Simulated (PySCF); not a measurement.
Functional benchmark on one molecule

Molecule: 1-chloro-4-fluorobenzene, C6H4ClF.

Mapped SMILES: `[F:1][c:2]1[cH:3][cH:4][c:5]([Cl:6])[cH:7][cH:8]1` (H(Xn): hydrogen on atom n).

Geometry PBE0-D3(BJ)/def2-SVP throughout; GIAO in PySCF 2.14.0 with density-fitted response routines, gas phase, one conformer, non-relativistic; equivalent atoms averaged; basis pcSseg-1.

Reference values (measured; G. Saielli, R. Bini, A. Bagno, Computational 19F NMR. 2. Organic compounds, RSC Adv. 2014, ESI (exp. from Berger-Braun-Kalinowski 1994 and Everett 1995)): δ(F1) = -116.5 ppm vs CFCl3. Computed shifts are taken against CFCl3, calculated as an isolated molecule at each level.

Problem. How do the functionals HF, LDA, PBE, OPBE, KT2, KT3, PBE0, mPW1PW91 perform against the reference? Times are CPU seconds on shared hosts with different chips, so compare them loosely; the GGAs took longer than the global hybrids here, which isn't the general rule, and the cause wasn't traced.

Solution. 
```
functional           kind      F1  abs. error F  core-s
        HF   Hartree–Fock   -97.2          19.3     7.3
       LDA            LDA  -128.5          12.0      16
       PBE            GGA  -122.8           6.3      20
      OPBE            GGA  -114.9           1.6      21
       KT2            GGA  -137.5          21.0      21
       KT3            GGA  -126.6          10.1      20
      PBE0  global hybrid  -114.1           2.4      15
  mPW1PW91  global hybrid  -114.2           2.3      14
```

For 19F the closest is OPBE (1.6 ppm) and the furthest KT2 (21.0 ppm). One molecule is a small sample, and vibrational and solvent effects are absent from the calculation.
